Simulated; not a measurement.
Species: the chromium ion Cr+. Configuration: [Ne] 3s1.75 3p6 3d5 4s0.25 (fractional occupations, a model configuration). Calculated with a radial shooting solver on a logarithmic mesh with Libxc functionals: non-relativistic Kohn-Sham, HCTH/407, spin-polarised, spherical densities, point nucleus; open shells are filled with parallel spins first.

X-ray form factor f0, the Fourier transform of the density (f0(0) = 23):

sin(theta)/lambda (1/angstrom)  f0 (electrons)
0.05                                    22.595
0.1                                     21.505
0.15                                    19.999
0.2                                     18.317
0.25                                    16.624
0.3                                     15.017
0.4                                     12.261
0.5                                     10.203
0.6                                      8.766
0.8                                      7.102
1                                        6.137
1.25                                     5.128
1.5                                      4.176
2                                        2.690

Run time: the calculation behind this took 0.16 s (wall time) on one thread (processor not recorded).
